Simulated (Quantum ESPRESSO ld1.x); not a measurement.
ld1.x (Quantum ESPRESSO 7.5) input

```
 &input
    atom='Co',
    iswitch=1,
    rel=1,
    dft='RXC-VWN',
    config='[Ne]',
    verbosity='high',
    prefix='ld1',
    max_out_wfc=37,
    file_charge='ld1.rho',
 /
```

Standard output:

```
     Program LD1 v.7.5 starts

     --------------------------- All-electron run ----------------------------

     scalar relativistic calculation

     atomic number is 27.00
     dft =RXC-VWN   lsd =0 sic =0 latt =0  beta=0.20 tr2=1.0E-14
     Exchange-correlation= RXC-VWN
                           (   3   2   0   0   0   0   0)
     mesh =1989 r(mesh) = 100.29974 a.u. xmin = -8.00 dx = 0.00800
     1 Ry =  13.60569312 eV, c = 137.03599908

     n l     nl                  e(Ry)          e(Ha)          e(eV)
     1 0     1S 1( 2.00)    -600.506123958    -300.253061979  -8170.3020411
     2 0     2S 1( 2.00)    -108.247148069     -54.123574034  -1472.7774781
     2 1     2P 1( 6.00)     -99.382425240     -49.691212620  -1352.1667796

     final scf error:  1.0E-15 reached in  12 iterations

     Etot =   -2487.429398 Ry,   -1243.714699 Ha,  -33843.201052 eV

     Ekin =    2518.367265 Ry,    1259.183633 Ha,   34264.132185 eV
     Encl =   -5425.699333 Ry,   -2712.849667 Ha,  -73820.400106 eV
     Eh   =     497.649029 Ry,     248.824515 Ha,    6770.859975 eV
     Exc  =     -77.746359 Ry,     -38.873180 Ha,   -1057.793106 eV

     normalization and overlap integrals

     s(1S/1S) =  1.000000  <r> =   0.0563  <r2> =    0.0043  r(max) =   0.0370
     s(1S/2S) = -0.003482
     s(2S/2S) =  1.000000  <r> =   0.2517  <r2> =    0.0745  r(max) =   0.2119
     s(2P/2P) =  1.000000  <r> =   0.2204  <r2> =    0.0593  r(max) =   0.1707

     ------------------------ End of All-electron run ------------------------
```

Run on one thread of a shared host, so times are rough (Intel(R) Xeon(R) Processor @ 2.60GHz): 0.57 s of CPU time, 0.69 s wall, 12 iterations on 1989 mesh points.
